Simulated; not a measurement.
Reaction (substitution at a C–O bond): `COB(S)S` + `CN[Si](O)(F)Cl` → `CN[Si](F)(Cl)OC` + `OB(S)S`

Isolated molecules relaxed with PBE0-D4/def2-TZVP; ΔE leaves out vibrations. CCSD(T)/CBS adds triple-zeta CCSD(T) − MP2 to the extrapolated MP2 energy (def2 sets, frozen cores). This one scheme is used for every species. DFT in def2-TZVPP. B3LYP here is the variant with VWN-RPA as its local correlation; programs differ in this. One conformer a species, not always the lowest.

(1) Is it downhill or uphill in electronic energy at CCSD(T)/CBS, and by how much? (Estimate.)

(2) What do these levels give: PBE0-D4, B3LYP-D4, ωB97X-V, B2PLYP, B3LYP, SCS-MP2/def2-TZVPP, CCSD/def2-TZVPP, CCSD(T)/def2-TZVPP, HF/def2-QZVPP, SCS-MP2/def2-QZVPP, HF/CBS(def2), CCSD/CBS(def2)? (Best estimate.)

Largest T1 diagnostic among the species: 0.013.

Answers

(1) The program gave: Uphill: ΔE = +0.08 eV.

(2) Computed: PBE0-D4 0.06, B3LYP-D4 0.05, ωB97X-V 0.05, B2PLYP 0.07, B3LYP 0.05, SCS-MP2/def2-TZVPP 0.07, CCSD/def2-TZVPP 0.06, CCSD(T)/def2-TZVPP 0.07, HF/def2-QZVPP 0.03, SCS-MP2/def2-QZVPP 0.08, HF/CBS(def2) 0.03, CCSD/CBS(def2) 0.07 eV.

In def2-TZVPP, CCSD(T) changes the Hartree–Fock value by +0.04 eV (the triples alone add +0.01 eV) and MP2 changes it by +0.06 eV.

Wall-clock times of runs on species here: PBE0-D4/def2-TZVP relaxation (4 runs), 21 to 47 s each. They ran on 2 to 4 threads of AMD EPYC 7R13 or Arm Neoverse V2, plus one NVIDIA H100 GPU for 2 of the runs. Shared hosts and GPUs; development build.
